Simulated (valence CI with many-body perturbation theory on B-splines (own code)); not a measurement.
## Sg24+: key properties

Method: relativistic CI+MBPT: four valence electrons over a frozen Dirac-Fock core [Xe] 4f14 5d10, a basis of 7 s, 7 p, 7 d, 7 f, 4 g, 2 h functions for each j, with the one-electron correlation potential Σ1 (screened to all orders), the two-electron term Σ2, the three-electron term Σ3, Breit, model QED; selected single and double excitations, second order for the rest, scaled by the run's own slope (own B-spline code, finite nucleus).

No measured levels were compared; by estimate terms of the open shell hold to a few per cent of their energy, and close levels can change places; configurations with another count of f electrons can be misplaced by thousands of cm⁻¹. The start configuration was taken from a lighter ion of the sequence.

Levels are named by their leading jj configuration (3d3/2^4 stands for four electrons in 3d with j = 3/2), which in mixed levels can hold well under half, so a name can repeat and another be missing.

Rates and lifetimes use the calculated energies. Strong lines usually hold to 10 to 20 %, long lifetimes can be off by a factor of two.

(1) What is the ground level?

(2) Name the longest-lived excited levels whose lifetime is computed, and their main decay.

(3) Among levels below 323590 cm⁻¹, which E1 lines absorb most strongly from the ground level?

(4) What is the ionisation energy?

(5) Where does the other parity begin?

## Answers

(1) (5f5/2^2 6s^2) J=4, composition 81 % 5f2 6s2 3H + 16 % 5f2 6s2 1G, g = 0.838.

(2) (5f5/2^2 6s^2) J=2 at 13046 cm⁻¹ lives 644 s, mostly by E2 to (5f5/2^2 6s^2) J=4; (5f5/2^2 6s^2) J=0 at 49275 cm⁻¹ lives 1.03 s, mostly by E2 to (5f5/2^2 6s^2) J=2; (5f5/2^2 5f7/2 6s) J=8 at 110900 cm⁻¹ lives 19.9 ms, mostly by M1 to (5f5/2^2 5f7/2 6s) J=7.

(3) to (5f5/2^2 6s 6p1/2) J=5 at 31.83 nm, f = 0.0895; to (5f5/2^2 6s 6p1/2) J=3 at 31.01 nm, f = 0.0586; to (5f5/2^2 6s 6p1/2) J=4 at 34.31 nm, f = 0.0136.

(4) 584.98 eV.

(5) At (5f5/2^3 6s) J=4, 37743 cm⁻¹.

The run behind this took 4.5 min on one thread of Intel Xeon at 2.3 GHz. The host was shared with other jobs.
